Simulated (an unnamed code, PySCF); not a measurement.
Energy difference R1 → P1 + P2, each structure at its B3LYP-D3(BJ)/def2-SVP stationary point, reached from a drawn start (curvature not checked).
R1: C5H14O2Si (SMILES CCO[SiH](C)OCC), charge 0, multiplicity 1.
P1: C3H9O2Si (SMILES CCO[SiH](C)[O]), charge 0, multiplicity 2.
P2: C2H5 (SMILES [CH2]C), charge 0, multiplicity 2.

P less R. No zero-point or thermal terms; singlets are restricted closed shells; open shells are unrestricted. One arrangement of each flexible species, with no search for the lowest.

Cores are frozen in the correlated methods.

The values were computed with the unnamed code (Gaussian orbitals); PySCF for the D3/D4 terms. Each number belongs to the level named beside it.

Q: What is the computed reaction energy (RI-MP2/cc-pV(Q+d)Z)?

A: 109.1 kcal/mol

Q: Estimate the reaction energy that PBE-D4/def2-TZVPP returns for this input.

A: 94.8 kcal/mol

Q: What is the computed reaction energy (r2SCAN-D4/def2-TZVPP)?

A: 90.1 kcal/mol

The unnamed code is a quantum-chemistry and plane-wave program.
